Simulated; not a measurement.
Ionisation ladder of tellurium, from Te I to Te XII. Each ion is in the ground configuration listed by NIST, and IE = E(next ion) - E(this ion). Calculated with a radial shooting solver on a logarithmic mesh with Libxc functionals: Dirac Kohn-Sham, PBE, spin-unpolarised, spherical densities, point nucleus; open shells fill j = l - 1/2 first.

| species | configuration | IE, Delta-SCF (eV) | -e(HOMO) (eV) | HOMO | IE, NIST (eV) | kind | error (eV) |
|---|---|---|---|---|---|---|---|
| Te I | [Kr] 4d10 5s2 5p4 | 9.352 | 5.622 | 5p3/2 | 9.010 | exp. | +0.342 |
| Te II | [Kr] 4d10 5s2 5p3 | 17.451 | 13.255 | 5p3/2 | 18.6 | exp. | -1.149 |
| Te III | [Kr] 4d10 5s2 5p2 | 27.537 | 22.837 | 5p1/2 | 27.84 | exp. | -0.303 |
| Te IV | [Kr] 4d10 5s2 5p1 | 37.334 | 32.341 | 5p1/2 | 37.416 | exp. | -0.082 |
| Te V | [Kr] 4d10 5s2 | 59.092 | 53.224 | 5s1/2 | 59 | exp. | -0.208 |
| Te VI | [Kr] 4d10 5s1 | 71.137 | 65.037 | 5s1/2 | 69 | theory | +2.037 |
| Te VII | [Kr] 4d10 | 123.96 | 113.08 | 4d5/2 | 124.2 | exp. | -0.2 |
| Te VIII | [Kr] 4d9 | 146.31 | 134.98 | 4d5/2 | 143 | theory | +3.3 |
| Te IX | [Kr] 4d8 | 169.53 | 157.78 | 4d5/2 | 167 | theory | +2.5 |
| Te X | [Kr] 4d7 | 193.57 | 181.42 | 4d5/2 | 191 | theory | +2.5 |
| Te XI | [Kr] 4d6 | 218.40 | 205.86 | 4d5/2 | 215 | theory | +3.4 |
| Te XII | [Kr] 4d5 | 243.98 | 231.07 | 4d5/2 | 245 | theory | -1.0 |

Reference values: NIST Atomic Spectra Database (exp. = measured, semi-emp. = semi-empirical, theory = theoretical value adopted there). Errors are taken from the NIST values before rounding. The ionisation energy per charge of the ion left behind rises most, in proportion, at Te VII ([Kr] 4d10), from 11.856 to 17.708 eV. Against the entries that are not theoretical the mean signed error is -0.7 % and the largest -6.2 %. Spin polarisation and multiplet splitting are left out, so open shells lie too high by an amount that depends on their filling.

Beside tabulated values, note that spin-unpolarised runs miss the spin-polarisation part of the exchange energy of open shells.

Cost: 13 timed runs behind this needed 0.15 to 5.3 s of wall time each (median 0.17 s), on one thread (processor not recorded).
